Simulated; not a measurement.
A geometry optimisation was started from the structure below. Ga(CH3)3, start shape: trigonal planar.

```xyz
13

Ga     0.0000     0.0000     0.0000
C      2.0622     0.0000     0.0000
H      2.4261     0.0000     1.0275
H      2.4261    -0.8898    -0.5137
H      2.4261     0.8898    -0.5137
C     -1.0311     1.7859     0.0000
H     -1.2130     2.1010    -1.0275
H     -1.9836     1.6561     0.5137
H     -0.4424     2.5459     0.5137
C     -1.0311    -1.7859     0.0000
H     -1.2130    -2.1010    -1.0275
H     -0.4424    -2.5459     0.5137
H     -1.9836    -1.6561     0.5137
```
Charge 0, spin multiplicity 1.

Calculation: PBE-D3(BJ)/def2-TZVP, restricted.

After 5 energy evaluations the energy has fallen by 2.65 kcal/mol and the intended bonds are there, in a shape that is trigonal planar. The end point (Cs): probably a shallow saddle point (24i cm⁻¹; another run reaches a lower structure with the same bonds).

Final distances Ga1–C2 1.989 Å, Ga1–C6 1.989 Å, Ga1–C10 1.989 Å; angles at Ga1 120, 120, 120°.

Bonds are judged by distance (1.2 times the sum of covalent radii, 1.32 for bridging hydrogen, 1.5 where pieces are held stiffly; atoms across a flat four-ring of two O, N, S or halogen bridges, and doubly bridged s-block atoms, are not joined).
